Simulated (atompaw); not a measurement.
## Cutoff test, Ru (Z = 44), PAW (atompaw)

- Element: ruthenium (Ru)
- Generator: atompaw 4.2.0.5
- Type: PAW
- Functional: PBE
- Relativity: scalar-relativistic
- Frozen core: [Ar] 3d10
- Valence charge: 16
- Reference configuration: 4s2 4p6 4d7 5s1 5p0
- Partial waves: 4s (bound); 5s (bound); 4p (bound); 5p (bound, empty); 4d (bound); 4d channel at 0.4 Ry
- Local potential: bessel scheme, radius 2.10 bohr
- Core correction: smooth core density matched at 1.20 bohr
- Augmentation charge: sinc compensation charge, radius 2.30 bohr; PAW radius 2.35 bohr; waves and projectors: bloechl

The pseudo-atom Hamiltonian at the reference potential is diagonalised in spherical Bessel functions j_l(qr) that vanish at 20 bohr, with q² up to the cutoff. All-electron valence levels (Ry): 4s -5.6132, 5s -0.3116, 4p -3.4115, 5p -0.0670, 4d -0.3824.

Task: How do the lowest levels (Ry) of each channel move with the cutoff, and are there ghosts?

Result:

```
cutoff (Ry)     s #1     s #2    s #3     p #1     p #2     d #1    d #2    f #1    f #2  Σ f·Δε (mRy)
          8  -5.2367  -0.2631  0.0135  -2.8672  -0.0337  -0.0891  0.0637  0.1081  0.2306        6120.5
         10  -5.4024  -0.2847  0.0110  -3.0651  -0.0406  -0.1816  0.0609  0.1081  0.2306        3932.6
         12  -5.5048  -0.2987  0.0095  -3.1974  -0.0469  -0.2560  0.0597  0.1081  0.2306        2399.3
         18  -5.5988  -0.3105  0.0083  -3.3610  -0.0600  -0.3530  0.0585  0.1081  0.2306         538.1
         21  -5.6075  -0.3113  0.0082  -3.3868  -0.0633  -0.3679  0.0584  0.1081  0.2306         261.3
         25  -5.6110  -0.3115  0.0081  -3.4041  -0.0659  -0.3757  0.0583  0.1081  0.2306          95.1
         30  -5.6127  -0.3116  0.0081  -3.4096  -0.0667  -0.3805  0.0582  0.1081  0.2306          25.6
         35  -5.6131  -0.3116  0.0081  -3.4111  -0.0669  -0.3819  0.0582  0.1081  0.2306           6.3
         45  -5.6132  -0.3116  0.0081  -3.4115  -0.0670  -0.3823  0.0582  0.1081  0.2306           0.5
         50  -5.6132  -0.3116  0.0081  -3.4115  -0.0670  -0.3824  0.0582  0.1081  0.2306           0.1
         55  -5.6132  -0.3116  0.0081  -3.4115  -0.0670  -0.3824  0.0582  0.1081  0.2306           0.1
        400  -5.6132  -0.3116  0.0081  -3.4115  -0.0670  -0.3824  0.0582  0.1081  0.2306           0.0
```

Result: no extra level below or beside the all-electron valence levels (s, p, d, f tested); 10 mRy is reached at 35 Ry and 1 mRy at 45 Ry.

Run time: the atompaw run behind this took 3.7 s (wall time) on one thread (processor not recorded).
